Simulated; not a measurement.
Q: Species: the bohrium ion Bh3+. Configuration: [Rn] 5f14 6d2 7p2 (not the ground configuration). All-electron calculation, Dirac Kohn-Sham, PBE, spin-unpolarised, spherical densities, finite nucleus; open shells are shared between the two j in proportion to 2j + 1; Fermi nuclear charge, rms radius 5.97 fm (estimated from 0.836 A^(1/3) + 0.57 fm). Program: a radial shooting solver on a logarithmic mesh with Libxc functionals. Some entries of the table are withheld. Estimate them.

orbital,occ.,eigenvalue (eV),<r^2> (bohr^2)
1s1/2,2,-169283.8,0.0001652
2s1/2,2,-33670.04,0.002367
2p1/2,2,-32729.87,0.001554
2p3/2,4,-24339.44,0.002704
3s1/2,2,-8923.541,0.01551
3p1/2,2,-8471.420,0.01364
3p3/2,4,-6464.272,0.01962
3d3/2,4,-5755.297,0.01443
3d5/2,6,-5392.985,0.01597
4s1/2,2,-2501.576,0.07005
4p1/2,2,-2284.272,0.06836
4p3/2,4,-1723.225,0.09293
4d3/2,4,-1383.348,0.08905
4d5/2,6,-1288.474,0.09622
4f5/2,6,-841.1947,0.08406
4f7/2,8,-813.8472,0.08727
5s1/2,2,-640.3685,0.2769
5p1/2,2,-546.1590,0.2902
5p3/2,4,-392.0064,0.3935
5d3/2,4,-254.5325,(1)
5d5/2,6,-232.2014,(2)
6s1/2,2,-133.2775,1.231
6p1/2,2,(3),1.444
5f5/2,6,-74.6574,(4)
6p3/2,4,(5),2.087
5f7/2,8,-70.5468,(6)
6d3/2,0.8,(7),3.543
6d5/2,1.2,(8),3.916
7p1/2,0.666667,-27.3822,8.263
7p3/2,1.33333,-22.7120,11.20

A: 
(1) 5d3/2 <r^2> (bohr^2): 0.4567
(2) 5d5/2 <r^2> (bohr^2): 0.4959
(3) 6p1/2 eigenvalue (eV): -101.9281
(4) 5f5/2 <r^2> (bohr^2): 0.7846
(5) 6p3/2 eigenvalue (eV): -73.3271
(6) 5f7/2 <r^2> (bohr^2): 0.8262
(7) 6d3/2 eigenvalue (eV): -37.8542
(8) 6d5/2 eigenvalue (eV): -35.4260

The calculation behind this took 0.23 s of wall time on one thread (processor not recorded).
